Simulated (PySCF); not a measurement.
# Computed properties of C2H8N2Si2, SMILES N[Si@@H]1C=N[C@H]1[SiH3]

C2H8N2Si2, SMILES [Si@H]1(N)[C@H]([SiH3])N=C1. Geometry optimised at PBE0-D3(BJ)/def2-SVP. The structure was generated by enumeration; whether it is a known compound was not checked. Other conformers were not sampled. All values are computed for the isolated molecule unless a solvent is named; none is compared with measurement here.

**Structure.** All 36 harmonic modes at PBE0-D3(BJ)/def2-SVP (PySCF) are real, so it is a minimum. With heavy atoms numbered as in [NH2:1][Si@@H:2]1[CH:3]=[N:4][C@H:5]1[SiH3:6], the shortest bond between them is C3–N4 at 1.287 Å and the longest Si2–C5 at 1.915 Å.

**Vibrations.** The strongest infrared lines (harmonic, unscaled, degenerate partners summed) lie at 912 cm⁻¹ (270 km/mol, H 78 %, Si 12 %), 2235 cm⁻¹ (130 km/mol, H 96 %), 2223 cm⁻¹ (128 km/mol, H 97 %). The softest mode is at 88 cm⁻¹ and the zero-point energy is 61.2 kcal/mol.

**Electronic structure.** HF/def2-TZVP (PySCF) places the frontier levels at -10.21 and 2.66 eV, a gap of 12.87 eV, and gives a dipole moment of 3.58 D and a mean polarisability of 80.6 bohr³. PBE/def2-TZVP (PySCF) at the same geometry gives -5.52 and -2.01 eV, so its gap is 9.36 eV narrower. An orbital gap is neither the optical nor the fundamental gap.

**Excitations.** TDA-M06-2X/def2-SVPD (PySCF) has S1 at 3.99 eV (310 nm, f = 0.001, dark); the most intense of the 10 singlets computed lies at 6.67 eV (f = 0.06). T1 (TDA) is at 3.26 eV, 0.73 eV under S1. TDA-PBE/def2-SVPD (PySCF) puts S1 at 3.91 eV. No vertical singlet excitation falls in the visible range (under 3.1 eV).

**NMR.** GIAO shifts at B3LYP/pcSseg-1 (PySCF) (non-relativistic, atoms alike by connectivity averaged): ¹³C from 64.9 to 203.5 ppm against TMS; ¹H from 1.7 to 8.8 ppm against TMS; ²⁹Si from -69.6 to -15.2 ppm against TMS.

**Solvation.** SMD-M06-2X/6-31G* (PySCF) gives -1.8 kcal/mol in water, -5.2 kcal/mol in acetone, -4.0 kcal/mol in chloroform (1 M in both phases, gas-phase geometry); of these solvents acetone holds the molecule best.
